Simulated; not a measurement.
Q: Coulomb parameter of the 5d shell of the tantalum ion Ta3+ in the model configuration [Xe] 4f14 5d1 6s1, as a second difference U = [E(n + 0.5) + E(n - 0.5) - 2 E(n)] / (0.5)^2 with all orbitals relaxed. "Bare": the charge of the atom changes with n. "Screened": the 6s shell takes up the change at fixed total charge, which measures U(5d,5d) + U(6s,6s) - 2 U(5d,6s). Method: scalar-relativistic Kohn-Sham, PBE, spin-unpolarised, spherical densities, finite nucleus; Fermi nuclear charge, rms radius 5.3507 fm; computed with a radial shooting solver on a logarithmic mesh with Libxc functionals. Estimate both.

A: U(bare) = 11.755 eV, U(screened by 6s) = 0.897 eV, against the Slater integral F0(5d,5d) = 13.698 eV with frozen orbitals.

Run times: 5 timed runs behind this needed 0.12 to 0.13 s of wall time each (median 0.12 s), on one thread (processor not recorded).
